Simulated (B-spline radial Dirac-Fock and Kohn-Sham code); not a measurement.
**What relativity does to the binding energies of Np⁵⁸⁺**

System: Np⁵⁸⁺, configuration [Ar] 3d10 4s2 4p5.

Both columns are ΔSCF binding energies of the configuration average from a B-spline atomic structure program: non-relativistic Hartree-Fock with a point nucleus, and Dirac-Fock with a finite nucleus and the Coulomb interaction alone, averaged over the two j levels with weights 2j+1.

| shell | Hartree-Fock (eV) | Dirac-Fock (eV) | shift (eV) | shift (%) |
| --- | --- | --- | --- | --- |
| 1s | 106696.1 | 122842.4 | +16146.39 | +15.13 |
| 2s | 21414.9 | 25922.7 | +4507.89 | +21.05 |
| 3s | 7762.6 | 8996.9 | +1234.39 | +15.90 |
| 3d | 6970.5 | 6981.0 | +10.46 | +0.15 |
| 4s | 3851.9 | 4296.0 | +444.08 | +11.53 |
| 4p | 3716.5 | 3908.6 | +192.04 | +5.17 |

Relativity binds 1s, 2s, 3s, 3d, 4s, 4p more strongly, among those listed most of all 2s in relative terms.

Values without a named source are computed, but for edge energies of neutral atoms, which are taken from tables.
